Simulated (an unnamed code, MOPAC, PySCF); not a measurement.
Constitutional and geometric isomers with formula C3H4O. Isolated molecules, 0 K electronic values unless said otherwise. One relaxed conformer stands for each flexible species; it need not be the lowest. Strings in code marks are SMILES.

Quantity: vertical ionisation energy (energy after one electron is removed minus that of the parent at the parent's geometry), in eV.

Level 1: B3LYP/6-31G* // PBE-D3(BJ)/def2-TZVP (PySCF)
Level 2: PBE/6-31G* // PBE-D3(BJ)/def2-TZVP (PySCF)
Level 3: minus the HOMO energy of AM1 // PBE-D3(BJ)/def2-TZVP (MOPAC)
Level 4: HF/cc-pVTZ // PBE-D3(BJ)/def2-TZVP (unnamed code)

```json
[
 {"species": "`C#COC`", "level 2": "9.06", "level 3": "9.94", "level 4": "8.43"},
 {"species": "`C#CCO`", "level 2": "9.54", "level 3": "10.81", "level 4": "9.25"},
 {"species": "`O=C1CC1`", "level 2": "9.06", "level 3": "10.26", "level 4": "8.42"},
 {"species": "`CC=C=O`", "level 2": "8.71", "level 3": "9.17", "level 4": "7.98"},
 {"species": "`C=C1CO1`", "level 2": "9.08", "level 3": "9.95", "level 4": "8.26"}
]
```

Question: What does level 1 give for each, and how far do the other levels lie from it on average?

Answer: 
- `C#COC`: 9.20
- `C#CCO`: 9.91
- `O=C1CC1`: 9.27
- `CC=C=O`: 8.86
- `C=C1CO1`: 9.16
Mean absolute difference from level 1, which has limits of its own, over these rows (drawn at random from the members that have all these levels): level 2 0.192 eV, level 3 0.74 eV, level 4 0.81 eV.
